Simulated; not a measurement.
Hs I, configuration [Rn] 5f14 6d6 7p2 (not the ground configuration). Calculated with a radial shooting solver on a logarithmic mesh with Libxc functionals: Dirac Kohn-Sham, PBE, spin-unpolarised, spherical densities, point nucleus; open shells fill j = l - 1/2 first.

Spin-orbit splittings of the eigenvalues, e(l+1/2) - e(l-1/2), with zeta = 2 splitting/(2l+1) and mean radii in bohr:

shell  occ.  splitting (eV)  zeta (eV)  <r> j=l-1/2  <r> j=l+1/2
2p        6            8867       5911      0.03382      0.04655
3p        6            2127       1418       0.1055       0.1282
3d       10           378.1      151.2       0.1095       0.1158
4p        6           596.9      398.0       0.2403       0.2823
4d       10           99.56      39.82       0.2742       0.2856
4f       14           28.82      8.234       0.2655       0.2709
5p        6           165.4      110.2       0.4978       0.5825
5d       10           23.74      9.495       0.6226       0.6492
5f       14               ?          ?       0.7940       0.8149
6p        6           30.52      20.35        1.113        1.365
6d        6           1.973     0.7893        1.952        2.128
7p        2           1.904      1.270        3.568        4.879

Estimate the 5f splitting.

Answer. 4.481 eV (zeta = 1.280 eV).

The calculation behind this took 0.34 s of wall time on one thread (processor not recorded).
